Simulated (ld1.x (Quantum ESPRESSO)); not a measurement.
**What one change does to a pseudopotential (polonium, RRKJ)**

ld1.x (Quantum ESPRESSO) 7.5 input, shortened:

```
&input
   title='Po', zed=84., rel=1, dft='REVPBE', iswitch=3,
   config='[Xe] 4f14 5d10 6s2 6p3'
 /
 &inputp
   pseudotype=2, tm=.false., lloc=0,
   nlcc=.false.
 /
3
6P  2  1   3.00   0.00  2.00  2.00  0.0
5D  3  2  10.00   0.00  1.00  1.00  0.0
6S  1  0   2.00   0.00  1.50  1.50  0.0
 &test
   configts(1)='5d10 6s2 6p3'
 /
```

Change: all radii scaled by about 1.37 (s 2.06, p 2.74, d 1.38 bohr).

Cutoffs: the cutoffs (Ry, on a coarse ladder) from which the occupation-weighted sum of valence levels, in a spherical-Bessel basis at the reference potential, stays within 10 and 1 mRy of its value at 400 Ry; they do not see the model core or the augmentation charge, which bear on the density cutoff. Errors are all-electron minus pseudo energies relative to the spin-unpolarised reference configuration.

**Question.** Predict the effect on cutoff, ghosts and configuration errors.

**Answer.** The potential gets softer (180 Ry and 300 Ry → 90 Ry and 140 Ry); of the 7 tests that both files solve, the error grows in 0 and shrinks in 3 by more than 15 % and 0.3 meV (median size 13.4 → 5.8 meV); neither file shows a bound ghost. A larger radius leaves more room for a smooth pseudo-wave, so fewer plane waves are needed. That the errors move this way runs against the usual rule that smaller radii transfer better.

| quantity | base | changed |
| --- | --- | --- |
| cutoff, loose | 180 Ry | 90 Ry |
| cutoff, tight | 300 Ry | 140 Ry |
| loose cutoff by channel (10 mRy a level) | p 12 Ry, d 140 Ry, s 40 Ry | p 12 Ry, d 50 Ry, s 25 Ry |
| bound ghosts | none | none |
| error for 5d10 6s2 6p4, meV [ΔE -9.15 eV] | +5.3 | +5.8 |
| error for 5d10 6s2 6p2, meV [ΔE 16.92 eV] | -7.0 | -5.3 |
| error for 5d10 6s2 6p1, meV [ΔE 42.32 eV] | -15 | -4.2 |
| error for 5d10 6s1 6p4, meV [ΔE 12.15 eV] | -13 | -14 |
| error for 5d10 6s1 6p5, meV [ΔE 2.29 eV] | -17 | -13 |
| error for 5d10 6s2 6p0, meV [ΔE 76.77 eV] | -18 | +17 |
| error for 5d10 6s2 6p3.5, meV [ΔE -5.49 eV] | +2.9 | +3.1 |

Time and hardware: of two timed runs behind this, the shorter needed 2.2 s of wall time and the longer 3.4 s, on one thread (processor not recorded).
